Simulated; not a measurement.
`C[CH2][Ga]([F])[F]` + H₂O → `C[CH2][Ga]([OH])[F]` + H–F at 700 K and 1 bar (formal hydrolysis of a Ga–F bond).

Computed with an electronic-structure code on PBE0-D4/def2-TZVP structures; ΔE is electronic, products minus reactants. CCSD(T)/CBS is the MP2 limit (def2-TZVPP, def2-QZVPP) plus CCSD(T) − MP2 in def2-TZVPP, frozen cores. This one scheme is used for every species. For Ga outer-core shells are correlated without core-valence functions, which leaves a few kJ/mol of doubt a bond. Scalar relativity is left out up to krypton. One conformer a species, not always the lowest.

```tsv
species	CCSD(T)/CBS energy (Eh)	H − E (kJ/mol)	S (J/(mol·K))
`C[CH2][Ga]([F])[F]`	-2202.73789	257.3	478.1
H₂O	-76.37941	80.5	218.4
`C[CH2][Ga]([OH])[F]`	-2178.71042	293.7	490.9
H–F	-100.39570	45.2	198.5
```

H − E and S are ideal-gas, rigid-rotor, harmonic terms from PBE0-D4/def2-TZVP, for one conformer and one mirror image of each species. 1 Eh = 2625.50 kJ/mol, R = 8.31446 J/(mol·K).

Q: By hand: ΔE, ΔH, ΔS and ΔG.

A: ΔE = (-2178.71042) + (-100.39570) − (-2202.73789) − (-76.37941) = 0.01118 Eh = 29.4 kJ/mol. Δ(H − E) = 293.7 + 45.2 − 257.3 − 80.5 = 1.1, so ΔH = 30.5 kJ/mol. ΔS = 490.9 + 198.5 − 478.1 − 218.4 = -7.1 J/(mol·K). ΔG = 30.5 − 700 × (-7.1)/1000 = 35.5 kJ/mol.

Q: By hand: the equilibrium constant, and the temperature at which ΔG would vanish if ΔH and ΔS stayed fixed.

A: log₁₀ K = −ΔG/(RT ln 10) = -2.6. ΔH and −TΔS have one sign here, so there is no such temperature.

The number of gas molecules stays the same, so ΔS is small and ΔH decides. A doubt of 5 kJ/mol in ΔE shifts log₁₀ K by 0.4 here. Other conformers and mirror images would add mixing entropy, several J/(mol·K) or more a flexible species. Modes under 60 cm⁻¹, often nearly free rotors, make the harmonic entropy too high. These are equilibria of isolated gas molecules and say nothing of rates. Largest T1 diagnostic: 0.013 (customary marks: 0.02 for closed shells, 0.045 for open ones).

ΔS is within the doubt of such terms, so its sign, and with it that verdict, could turn.

Wall-clock times of runs on species here (2 to 11 atoms): CCSD(T)/def2-QZVPP single point (2 runs), 0.75 to 1.4 s each on 2 threads; PBE0-D4/def2-TZVPP single point (4 runs), 0.15 to 3.9 s each on 2 to 4 threads; PBE0-D4/def2-TZVP relaxation (4 runs), 0.76 s to 3 min each on 2 to 4 threads; MP2/def2-QZVPP single point (2 runs), 25 to 31 s each on 4 threads; PBE0-D4/def2-TZVP vibrational analysis (4 runs), 0.8 s to 2.9 min each on 2 to 4 threads; CCSD(T)/def2-TZVPP single point (4 runs), 0.25 s to 5.4 min each on 2 to 4 threads. The processor was Arm Neoverse V1 (where recorded). Some hosts were shared, so the times are rough. The program was a development build.
